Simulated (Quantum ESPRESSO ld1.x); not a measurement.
At, 85 electrons, occupied as [Xe] 4f14 5d9.75 6s2 6p5 7p0.25 (fractional occupations, a model configuration). Calculated with ld1.x of Quantum ESPRESSO 7.5: scalar-relativistic Kohn-Sham, LDA (Slater exchange, Perdew-Zunger correlation), spin-polarised, spherical densities, point nucleus; open shells are filled with parallel spins first.

X-ray form factor f0, the Fourier transform of the density (f0(0) = 85):

sin(theta)/lambda (1/angstrom)  f0 (electrons)
0.05                                    83.454
0.1                                     80.113
0.15                                    75.845
0.2                                     71.491
0.25                                    67.412
0.3                                     63.656
0.4                                     56.931
0.5                                     51.057
0.6                                     45.982
0.8                                     37.931
1                                       31.804
1.25                                    25.766
1.5                                     21.204
2                                       15.844

Time and hardware: the run behind this needed 1.1 s of wall time on one thread (processor not recorded).
